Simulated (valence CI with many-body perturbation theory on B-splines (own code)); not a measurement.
**From CI to CI+MBPT in Cm32+**

Calculated by relativistic CI+MBPT: four valence electrons over a frozen Dirac-Fock core [Kr] 4d10 4f14, a basis of 11 s, 11 p, 9 d, 7 f, 5 g, 2 h, 1 i functions for each j, with the one-electron correlation potential Σ1 (screened to all orders), the two-electron term Σ2, the three-electron term Σ3, Breit, model QED; selected single and double excitations, second order for the rest (own B-spline code, finite nucleus).

No measured spectrum was set against this ion. As an estimate, large intervals hold to a few tenths of a per cent, small ones and those within an open d or f shell to about a per cent. The list stops below the first excitations out of the core.

Each rung adds one term. CI alone is the Dirac-Coulomb CI over the frozen core; QED comes last and gives the full result, which names the levels. Energies are above (5s^2 5p1/2^2) J=0 on the same rung, in cm⁻¹.

Levels are named by their leading jj configuration (3d3/2^4 stands for four electrons in 3d with j = 3/2), which in mixed levels can hold well under half, so a name can repeat and another be missing.

```
                 Level  CI alone     + Σ1     + Σ2     + Σ3  + Breit     Full
(5s^2 5p1/2 5p3/2) J=1    726175   731994   735972   736187   728085   728418
(5s^2 5p1/2 5p3/2) J=2    749564   755400   758680   758814   750639   750967
(5s 5p1/2^2 5p3/2) J=2   1328600  1334630  1340940  1341200  1338230  1331490
(5s 5p1/2^2 5p3/2) J=1   1410680  1416830  1415700  1415810  1412770  1406150
    (5s^2 5p3/2^2) J=2   1494160  1505820  1512670  1512900  1496730  1497360
    (5s^2 5p3/2^2) J=0   1544960  1556660  1561840  1561920  1545870  1546500
```

Task: How does the ionisation energy move along the ladder, and which term matters most?

Result: CI alone 1138.2, + Σ1 1141.3, + Σ2 1142.2, + Σ3 1142.1, + Breit 1140.3, + QED 1140.2 eV. The largest step is Σ1, 3.1 eV. NIST lists 1140 ± 60 eV (theoretical).

Time and hardware: the calculation behind this took 1.7 min on one thread of Arm Neoverse V1. The host was shared with other jobs.
